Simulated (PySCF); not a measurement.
Trends in electronic spectra. Theory: TDDFT CAM-B3LYP/def2-SVPD, vertical, gas phase, core orbitals frozen in the response in PySCF 2.14.0, density-fitted response routines. Geometries: GFN2-xTB; one conformer of each isolated species. Triplets are in the Tamm–Dancoff approximation.

Task: Rank by computed HOMO–LUMO gap, highest first.
A. `S(=O)(C)(=O)CC`
B. `C=CS(=O)(=O)C(F)(F)F`
C. `P#CC1=CCCC1`
D. `FC(F)(F)COCCCl`
E. `c1ncccc1N`
F. `C#Cc1pcc(OC)s1`
G. `[SiH2]1C(S(=O)(O)=O)=CC=C1`
H. `c1cc(C)nnc1`

Result: D (11.02 eV), A (10.50 eV), B (9.75 eV), E (7.93 eV), H (7.70 eV), G (7.48 eV), C (6.95 eV), F (6.46 eV).

```
                  SMILES  gap (eV)  first f ≥ 0.01 (nm)  T1 (eV)  LUMO (eV)  S1 (eV)      S1 mainly
          FC(F)(F)COCCCl     11.02                  148     6.79       1.01     7.50  H-1→L+1 (39%)
            CCS(C)(=O)=O     10.50                  160     7.54       0.80     7.73      H→L (84%)
    C=CS(=O)(=O)C(F)(F)F      9.75                  180     4.42      -0.92     6.21      H→L (94%)
               Nc1cccnc1      7.93                  258     3.74       0.47     4.81      H→L (92%)
               Cc1cccnn1      7.70                  218     2.87      -0.28     3.63      H→L (98%)
O=S(=O)(O)C1=CC=C[SiH2]1      7.48                  282     2.64      -1.41     4.39      H→L (98%)
             P#CC1=CCCC1      6.95                  305     2.40      -0.67     3.78    H→L+1 (46%)
          C#Cc1pcc(OC)s1      6.46                  314     2.29      -0.90     3.95      H→L (94%)
```

H and L stand for HOMO and LUMO.

Timing: 8 timed runs behind this (TDDFT CAM-B3LYP/def2-SVPD; inputs of 12 to 15 atoms) needed 30 s to 3 min of wall time each (median 56 s), on one thread of various AMD EPYC, Arm Neoverse and Intel Xeon processors (where recorded). Some hosts were shared with other jobs, which can slow a run.
